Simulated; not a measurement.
Input (B2GP-PLYP/def2-TZVPD):

Input:
```yaml
crystal:
  periodic: [false, false, false]
  atoms:
    - {symbol: Ta, position_ang: [0.02997588, -0.02547137, 0.03885916]}
    - {symbol: F, position_ang: [1.79808358, -0.25356820, -0.55367668]}
    - {symbol: F, position_ang: [-1.03642662, -0.39363364, 1.54104889]}
    - {symbol: F, position_ang: [-1.00479466, 0.85380294, -1.30256319]}
basis:
  gaussian:
    orbitals: def2-TZVPD
hamiltonian:
  xc: {name: B2GP-PLYP}
magnetization: {spin_polarized: true, initial_magnetization: 2}
correlation: {electrons: outside_noble_gas}
```

Output:

```
Functional definition: B2GP-PLYP
integrals: 0.22 GiB planned
1152 factors; integrals over basis functions are off by at most 6.6e-4 eV
mean field: 0.95 GiB planned
mean field evaluation 1: about -9682.3716 eV, gradient 4.2e1 eV
mean field evaluation 2: about -9682.4509 eV, gradient 4.2e1 eV
mean field evaluation 4: about -9688.4284 eV, gradient 2.1e0 eV
mean field evaluation 8: about -9688.5421 eV, gradient 7.0e-1 eV
mean field evaluation 16: about -9688.5503 eV, gradient 2.6e-3 eV
mean field evaluation 32: about -9688.5503 eV, gradient 5.0e-6 eV
mean field -9688.55032232 eV, -356.0476572098 hartree, gradient 5.0e-6 eV, S^2 2.003514; 2 other end points of the search recorded, 0 dependent functions left out
7 core orbitals not correlated
reference -9688.55044654 eV, -356.0476617751 hartree; 14, 12 occupied and 142, 144 virtual orbitals, 1152 factors
second order -27.29104211 eV of doubles, -0.00000000 eV of singles
Total energy: -9698.37522170 eV, -356.4087156028 hartree
```

This is an excited triplet: at this geometry the singlet lies 0.33 eV lower at RI-MP2/CBS(def2-TZVPPD,def2-QZVPPD)+[CCSD(T)-MP2]/def2-SVPD.
